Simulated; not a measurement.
`[NH2][Ta]([NH2])([NH2])=[S]`. The species carries charge 0 and has multiplicity 1. Ta takes the def2 core potential.

```xyz
11

N    -1.175    0.569   -1.337
Ta   -0.225    0.167    0.350
N    -0.045   -1.796    0.515
N     1.585    0.957    0.255
S    -1.319    0.975    2.049
H    -1.863    1.301   -1.440
H    -1.206   -0.051   -2.134
H    -0.634   -2.372    1.099
H     0.764   -2.320    0.215
H     2.052    1.400    1.033
H     2.068    1.170   -0.606
```

Question: List the harmonic frequencies (cm⁻¹, unscaled) at PBE0-D4/def2-TZVP. (Estimate.)

Answer: Computed: 152, 152, 174, 174, 181, 305, 305, 322, 475, 491, 491, 517, 582, 582, 612, 670, 670, 689, 1542, 1542, 1546, 3573, 3573, 3577, 3669, 3669, 3669.

Question: Is this a minimum?

Answer: Yes, all 27 modes are real.

Question: Give the ideal-gas thermochemistry at 298.15 K and 1 bar (rigid rotor, harmonic oscillator; point group C3, symmetry number 3).

Answer: Zero-point energy 202.8 kJ/mol; H(298) − E = 228.7 kJ/mol; entropy 376.0 J/(mol·K), of which translation 178.3, rotation 107.4, vibration 90.3; G(298) − E = 116.6 kJ/mol.

Question: Rotational constants (cm⁻¹)?

Answer: 0.09337, 0.06374, 0.06374.

Wall-clock times of runs on this molecule (11 atoms): PBE0-D4/def2-TZVP relaxation, 23 s; PBE0-D4/def2-TZVP vibrational analysis, 3.1 min. They ran on 4 threads of Arm Neoverse V1. The hosts were shared with other jobs. The program was a development build.
